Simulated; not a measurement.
Reactions of `B[C](=C)[AlH2]`.

Gas-phase electronic energies from the program, PBE0-D4/def2-TZVP geometries. CBS: MP2 limit from def2 TZ/QZ plus the TZ coupled-cluster correction, frozen cores. This one scheme is used for every species. Functionals use def2-TZVPP. B3LYP here is the variant with VWN-RPA as its local correlation; programs differ in this. Elements past krypton have def2 core potentials. For Sn outer-core shells are correlated without core-valence functions, which leaves a few kJ/mol of doubt a bond. Each species was taken in one conformer, which may not be the lowest.

| reaction | ωB97X-V (eV) | B3LYP-D4 (eV) | r2SCAN-D4 (eV) | PBE-D4 (eV) |
| --- | --- | --- | --- | --- |
| `B[C](=C)[AlH2]` + `C[SiH3]` → `BC(=C)[SiH2]C` + `[AlH3]` | 0.05 | 0.05 | 0.06 | 0.05 |
| `B[C](=C)[AlH2]` + `CC(O)O` → `CC(O)[O][AlH2]` + `BC=C` | -1.39 | -1.43 | -1.42 | -1.32 |
| `B[C](=C)[AlH2]` + `NBO` → `OB[NH][AlH2]` + `BC=C` | -0.87 | -0.88 | -0.90 | -0.83 |
| `B[C](=C)[AlH2]` + `CCCO` → `BOCCC` + `C=[CH][AlH2]` | -1.39 | -1.42 | -1.41 | -1.37 |
| `B[C](=C)[AlH2]` + H₂ → `C=[CH][AlH2]` + BH₃ | 0.02 | 0.06 | 0.11 | 0.15 |
| `B[C](=C)[AlH2]` + `CC(N)=S` → `CC(=S)[NH][AlH2]` + `BC=C` | -0.90 | -0.95 | -0.93 | -0.89 |
| `B[C](=C)[AlH2]` + `O[SiH2]F` → `BC(=C)O[SiH2]F` + `[AlH3]` | 0.69 | 0.66 | 0.68 | 0.65 |
| `B[C](=C)[AlH2]` + H₂S → `C=[C]([AlH2])S` + BH₃ | 0.55 | 0.54 | 0.52 | 0.51 |
| `B[C](=C)[AlH2]` + `BCBN` → `B[CH]([AlH2])BN` + `BC=C` | -0.54 | -0.53 | -0.70 | -0.70 |
| `B[C](=C)[AlH2]` + `C=[CH][SnH3]` → `C=[C]([AlH2])[SnH3]` + `BC=C` | -0.12 | -0.15 | -0.15 | -0.15 |

Problem. Give the CCSD(T)/CBS values in the same order. (Estimate.)

Solution. Computed: 0.05, -1.38, -0.89, -1.38, 0.06, -0.95, 0.80, 0.56, -0.57, -0.15 eV.

Largest T1 diagnostic: 0.017, for `CC(=S)[NH][AlH2]`.

Wall times of runs on species here (2 to 14 atoms): PBE-D4/def2-TZVPP single point (24 runs), 0.1 to 4.6 s each; B3LYP-D4/def2-TZVPP single point (24 runs), 0.1 to 8.5 s each; PBE0-D4/def2-TZVP relaxation (24 runs), 0.15 s to 1.9 min each; PBE0-D4/def2-TZVP vibrational analysis (19 runs), 0.15 s to 5.9 min each. They ran on 2 to 4 threads of various AMD EPYC, Arm Neoverse and Intel Xeon processors (where recorded). Some hosts were shared with other jobs. The program was a development build.
